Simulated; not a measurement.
Results of a calculation; reference values are marked as such.
All-electron atom: Rg in [Rn] 5f14 6d10 7s1 (a chosen configuration; the ground configuration is not known).

Code: a radial shooting solver on a logarithmic mesh with Libxc functionals. Model: scalar-relativistic Kohn-Sham, PBEsol, spin-polarised, spherical densities, point nucleus; open shells are filled with parallel spins first (spin-orbit coupling, left out, can overturn this in heavy ions); hard spherical wall at 12 bohr.

Energy parts (eV):
| part | energy |
|---|---|
| total | -1249375.13 |
| kinetic | 1670371.91 |
| electron-nucleus | -3347442.41 |
| Hartree | 445732.20 |
| exchange-correlation | -18036.83 |

Orbitals (lengths in bohr, moments of r in powers of bohr; <r^-3> diverges for s and p1/2):
| orbital | occ. | eigenvalue (eV) | <1/r> | <r> | <r^-3> | <r^2> |
|---|---|---|---|---|---|---|
| 1s up | 1 | -188890.4 | 187.5 | 0.009895 | - | 0.0001431 |
| 1s down | 1 | -188890.4 | 187.5 | 0.009895 | - | 0.0001431 |
| 2s up | 1 | -38289.04 | 44.07 | 0.04163 | - | 0.002087 |
| 2s down | 1 | -38289.03 | 44.07 | 0.04163 | - | 0.002087 |
| 2p up | 3 | -28721.01 | 30.98 | 0.04206 | 111500 | 0.002182 |
| 2p down | 3 | -28721.00 | 30.98 | 0.04206 | 111500 | 0.002182 |
| 3s up | 1 | -10221.64 | 15.64 | 0.1088 | - | 0.01361 |
| 3s down | 1 | -10221.63 | 15.64 | 0.1088 | - | 0.01361 |
| 3p up | 3 | -7671.861 | 12.12 | 0.1187 | 29230 | 0.01640 |
| 3p down | 3 | -7671.854 | 12.12 | 0.1187 | 29230 | 0.01640 |
| 3d up | 5 | -6140.841 | 10.92 | 0.1095 | 2590 | 0.01400 |
| 3d down | 5 | -6140.835 | 10.92 | 0.1095 | 2590 | 0.01400 |
| 4s up | 1 | -2897.117 | 6.813 | 0.2323 | - | 0.06094 |
| 4s down | 1 | -2897.108 | 6.813 | 0.2323 | - | 0.06094 |
| 4p up | 3 | -2074.333 | 5.500 | 0.2613 | 8448 | 0.07751 |
| 4p down | 3 | -2074.322 | 5.500 | 0.2613 | 8449 | 0.07751 |
| 4d up | 5 | -1491.810 | 4.922 | 0.2698 | 705.1 | 0.08362 |
| 4d down | 5 | -1491.798 | 4.922 | 0.2698 | 705.1 | 0.08362 |
| 4f up | 7 | -946.5725 | 4.565 | 0.2564 | 165.4 | 0.07581 |
| 4f down | 7 | -946.5614 | 4.565 | 0.2564 | 165.4 | 0.07581 |
| 5s up | 1 | -739.3345 | 3.216 | 0.4594 | - | 0.2360 |
| 5s down | 1 | -739.3208 | 3.216 | 0.4594 | - | 0.2360 |
| 5p up | 3 | -466.9291 | 2.613 | 0.5332 | 2397 | 0.3190 |
| 5p down | 3 | -466.9118 | 2.613 | 0.5332 | 2397 | 0.3190 |
| 5d up | 5 | -255.9886 | 2.227 | 0.6029 | 175.6 | 0.4116 |
| 5d down | 5 | -255.9639 | 2.227 | 0.6029 | 175.7 | 0.4116 |
| 5f up | 7 | -62.9661 | 1.779 | 0.7304 | 29.26 | 0.6221 |
| 5f down | 7 | -62.9364 | 1.779 | 0.7303 | 29.27 | 0.6219 |
| 6s up | 1 | -127.5099 | 1.447 | 0.9461 | - | 0.9974 |
| 6s down | 1 | -127.4824 | 1.447 | 0.9460 | - | 0.9971 |
| 6p up | 3 | -56.1207 | 1.096 | 1.200 | 459.2 | 1.614 |
| 6p down | 3 | -56.0452 | 1.097 | 1.198 | 460.4 | 1.609 |
| 6d up | 5 | -6.5373 | 0.7000 | 1.867 | 16.58 | 4.135 |
| 6d down | 5 | -6.1528 | 0.7064 | 1.852 | 16.97 | 4.070 |
| 6f up | 0 | 3.8287 | 0.1364 | 7.774 | 0.005298 | 63.27 |
| 6f down | 0 | 3.9326 | 0.1350 | 7.837 | 0.004777 | 64.19 |
| 7s up | 1 | -8.8204 | 0.4994 | 2.542 | - | 7.350 |
| 7s down | 0 | -8.1890 | 0.4995 | 2.550 | - | 7.418 |
| 7p up | 0 | -0.8349 | 0.2740 | 4.536 | 19.31 | 23.78 |
| 7p down | 0 | -0.4418 | 0.2613 | 4.746 | 16.72 | 26.01 |
| 7d up | 0 | 2.2098 | 0.1595 | 7.191 | 0.5348 | 55.20 |
| 7d down | 0 | 2.3363 | 0.1568 | 7.267 | 0.4888 | 56.24 |

The highest occupied level is 6d down at -6.153 eV. The configuration is held as typed, so some empty levels lie below it. The pressure on the wall is 0.0000558 GPa.

The run behind this took 0.5 s (wall time) on one thread (processor not recorded).
